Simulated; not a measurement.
CH3AsO2, singlet: a pair in one relaxed arrangement.

Input (in.yaml):

```yaml
crystal:
  periodic: [false, false, false]
  atoms:
    - {symbol: O, position_ang: [0.948347, -0.620182, -2.386604]}
    - {symbol: C, position_ang: [-0.046137, -0.030024, -2.421542]}
    - {symbol: O, position_ang: [-1.040065, 0.559380, -2.471670]}
    - {symbol: As, position_ang: [-0.022446, 0.046622, 1.193383]}
    - {symbol: H, position_ang: [1.181072, 0.587535, 1.948050]}
    - {symbol: H, position_ang: [-1.002146, 0.706081, 2.150119]}
    - {symbol: H, position_ang: [-0.018623, -1.249213, 1.988163]}
basis:
  gaussian: {orbitals: def2-SVP}
hamiltonian: {xc: pbe0, dispersion: d4}
```

Command:

```bash
dft run in.yaml --threads 4 --pin off --events-out ev --progress --plain --max-ram 9574MiB
```

The run's output:

```
Functional definition: PBE0
  name "PBE0"
  cite "Adamo & Barone, J. Chem. Phys. 110, 6158 (1999) doi:10.1063/1.478522"
  cite "Perdew, Burke & Ernzerhof, Phys. Rev. Lett. 77, 3865 (1996) doi:10.1103/PhysRevLett.77.3865"
  parent pbe
  parameter a = 0.25
  parameter kappa = 0.804
  parameter beta = 0.06672455060314922
  exchange = (1 - a)*pbe_x(kappa = kappa, mu = beta*pi^2/3) + a*exact_x
  correlation = pbe_c(beta = beta)
871 factors; integrals over basis functions are off by at most 1.0e-3 eV
mean field evaluation 1: about -65994.0908 eV, gradient 4.3e1 eV
mean field evaluation 2: about -65990.3550 eV, gradient 6.5e1 eV
mean field evaluation 4: about -65997.1009 eV, gradient 4.9e-1 eV
mean field evaluation 8: about -65997.2009 eV, gradient 1.7e-1 eV
mean field evaluation 16: about -65997.2010 eV, gradient 2.6e-5 eV
mean field -65997.20096576 eV, -2425.3524009823 hartree, gradient 2.6e-5 eV, S^2 0.000000; 0 other end points of the search recorded, 0 dependent functions left out
reference -65997.20098502 eV, -2425.3524016901 hartree; 29, 29 occupied and 60, 60 virtual orbitals, 871 factors
Total energy: -65997.28483964 eV, -2425.3554832903 hartree
```

Hardware: 4 CPU threads of an Arm Neoverse V2, shared host. Wall time about 0.7 s.
